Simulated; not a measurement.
Calculated with an electronic-structure code (gas phase, PBE0-D4/def2-TZVP geometries, no zero-point term in ΔE). CCSD(T)/CBS adds triple-zeta CCSD(T) − MP2 to the extrapolated MP2 energy (def2 sets, frozen cores). This one scheme is used for every species. Functionals use def2-TZVPP. HSE06 is defined as in plane-wave codes. One conformer a species, not always the lowest.

Consider the formal exchange of groups at a C–C bond: `C=CCB(Cl)Cl` + `CCC` → `CC(C)CB(Cl)Cl` + `C=C`.

`C=CCB(Cl)Cl`:

Cartesian coordinates in Å:
```
C 0.640 -1.559 0.707
C 0.717 -0.258 0.462
C -0.466 0.664 0.371
B -0.667 1.019 -1.139
Cl -1.915 0.257 -2.092
Cl 0.406 2.150 -1.935
H 1.529 -2.177 0.742
H -0.311 -2.049 0.887
H 1.688 0.195 0.278
H -0.266 1.578 0.940
H -1.355 0.181 0.779
```

`CCC`:

Cartesian coordinates in Å:
```
C 0.383 -1.040 0.650
C -0.311 -0.266 -0.458
C -0.153 1.238 -0.311
H -0.020 -0.768 1.630
H 1.456 -0.828 0.666
H 0.259 -2.119 0.528
H 0.088 -0.582 -1.429
H -1.375 -0.522 -0.472
H -0.657 1.777 -1.116
H 0.902 1.525 -0.327
H -0.572 1.585 0.638
```

`CC(C)CB(Cl)Cl`:

Cartesian coordinates in Å:
```
C -0.831 1.343 0.981
C -0.270 0.026 0.466
C -1.310 -0.722 -0.356
C 1.001 0.258 -0.352
B 1.853 -0.984 -0.744
Cl 2.881 -0.950 -2.162
Cl 1.894 -2.432 0.242
H -0.104 1.871 1.604
H -1.731 1.181 1.579
H -1.099 2.003 0.149
H -0.008 -0.595 1.330
H -0.936 -1.691 -0.697
H -1.593 -0.141 -1.240
H -2.217 -0.903 0.226
H 0.774 0.844 -1.250
H 1.696 0.892 0.223
```

`C=C`:

Cartesian coordinates in Å:
```
C -0.072 -0.638 -0.158
C 0.072 0.638 0.158
H -0.041 -1.419 0.594
H -0.226 -0.957 -1.184
H 0.041 1.419 -0.594
H 0.226 0.957 1.184
```

```csv
level,ΔE (kJ/mol)
PBE0-D4,8.3
HSE06-D4,8.7
ωB97M-V,2.9
r2SCAN0,8.6
BHLYP,11.3
HF/def2-TZVPP,12.3
MP2/def2-TZVPP,3.5
SCS-MP2/def2-TZVPP,5.2
```

Problem. What does CCSD(T)/CBS give? (An estimate is asked.)

Solution. The program gave: +1.9 kJ/mol. The listed levels differ from it by 6.4, 6.8, 1.0, 6.7, 9.4, 10.4, 1.6, 3.3 kJ/mol.

Largest T1 diagnostic among the species: 0.011.

The D4 term adds −5.7 kJ/mol with B3LYP and −3.4 kJ/mol with PBE0; it sums over pairs of atoms, weighted by their polarisabilities, and B3LYP, whose exchange is more repulsive, gets the larger term. From BLYP to BHLYP (50 % exact exchange), in def2-TZVPP and without D4, ΔE moves by −5.3 kJ/mol. Leaving LDA and LC-ωPBE aside and taking each functional with its dispersion term where it has one, the values, not all of them listed here, spread over 7.0 kJ/mol, from ωB97M-V to PBE-D4. LDA lies −7.7 kJ/mol from PBE without D4.

B3LYP here is the variant with VWN-RPA as its local correlation; programs differ in this.

CCSD(T)/CBS has its own doubt, a few kJ/mol and more with outer-core shells, so smaller differences from it don't rank the levels.

Wall-clock times of runs on species here (6 to 16 atoms): LC-wPBE/def2-TZVPP single point (2 runs), 0.65 to 3.5 s each on 2 threads, plus one NVIDIA H100 GPU for one of the runs; PBE0-D4/def2-TZVPP single point (4 runs), 0.5 to 4.8 s each on 2 to 4 threads, plus one NVIDIA H100 GPU for one of the runs; PBE0-D4/def2-TZVP relaxation (4 runs), 2.9 to 47 s each on 2 to 4 threads, plus one NVIDIA H100 GPU for one of the runs; PBE0-D4/def2-TZVP vibrational analysis (4 runs), 12 s to 3.2 min each on 2 to 4 threads, plus one NVIDIA H100 GPU for one of the runs. They ran on AMD EPYC 7R13 or Arm Neoverse V2 (where recorded). Some hosts and some GPUs were shared, and the program was a development build.
